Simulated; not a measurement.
Bh II, configuration [Hg] 5f14 6p5.5 6d4 7s2 7d0.5 (fractional occupations, a model configuration).

All-electron calculation, Dirac Kohn-Sham, BP86, spin-unpolarised, spherical densities, finite nucleus; open shells are shared between the two j in proportion to 2j + 1; Fermi nuclear charge, rms radius 5.97 fm (estimated from 0.836 A^(1/3) + 0.57 fm). Program: a radial shooting solver on a logarithmic mesh with Libxc functionals.

Energy parts (eV):
total: -1137298.65
kinetic: 1547414.55
electron-nucleus: -3077794.88
Hartree: 410600.50
exchange-correlation: -17518.81

Orbitals (lengths in bohr, moments of r in powers of bohr):
orbital	occ.	eigenvalue (eV)	<1/r>	<r^2>	small-component weight
1s1/2	2	-169276.7	166.1	0.0001652	1.83e-01
2s1/2	2	-33650.48	43.79	0.002366	4.47e-02
2p1/2	2	-32712.23	44.12	0.001554	4.52e-02
2p3/2	4	-24319.27	27.22	0.002704	3.52e-02
3s1/2	2	-8901.991	15.53	0.01551	1.56e-02
3p1/2	2	-8450.208	15.52	0.01364	1.57e-02
3p3/2	4	-6442.559	11.02	0.01961	1.27e-02
3d3/2	4	-5733.304	10.92	0.01443	1.26e-02
3d5/2	6	-5370.944	10.19	0.01597	1.20e-02
4s1/2	2	-2479.484	6.638	0.07005	6.00e-03
4p1/2	2	-2262.255	6.548	0.06835	5.92e-03
4p3/2	4	-1701.118	5.015	0.09293	4.79e-03
4d3/2	4	-1361.143	4.846	0.08905	4.56e-03
4d5/2	6	-1266.266	4.585	0.09623	4.32e-03
4f5/2	6	-818.9448	4.362	0.08406	3.97e-03
4f7/2	8	-791.5972	4.265	0.08727	3.87e-03
5s1/2	2	-618.1844	3.048	0.2769	2.20e-03
5p1/2	2	-523.9865	2.941	0.2901	2.09e-03
5p3/2	4	-369.7449	2.346	0.3934	1.64e-03
5d3/2	4	-232.2333	2.134	0.4566	1.40e-03
5d5/2	6	-209.8882	2.027	0.4958	1.31e-03
5f5/2	6	-52.3399	1.600	0.7892	8.60e-04
5f7/2	8	-48.2337	1.556	0.8326	8.22e-04
6s1/2	2	-110.9402	1.310	1.236	5.92e-04
6p1/2	1.83333	-79.6818	1.194	1.459	5.02e-04
6p3/2	3.66667	-51.5118	0.9394	2.156	3.41e-04
6d3/2	1.6	-17.5947	0.6750	4.164	1.75e-04
6d5/2	2.4	-15.5630	0.6298	4.742	1.53e-04
7s1/2	2	-17.5140	0.4887	7.605	9.57e-05
7d3/2	0.2	-3.4686	0.1808	51.80	1.35e-05
7d5/2	0.3	-3.3438	0.1738	55.75	1.27e-05

The highest occupied level is 7d5/2 at -3.344 eV. The electron density at the nucleus is 2.245e+07 e/bohr^3.

The run behind this took 0.2 s of wall time on one thread (processor not recorded).
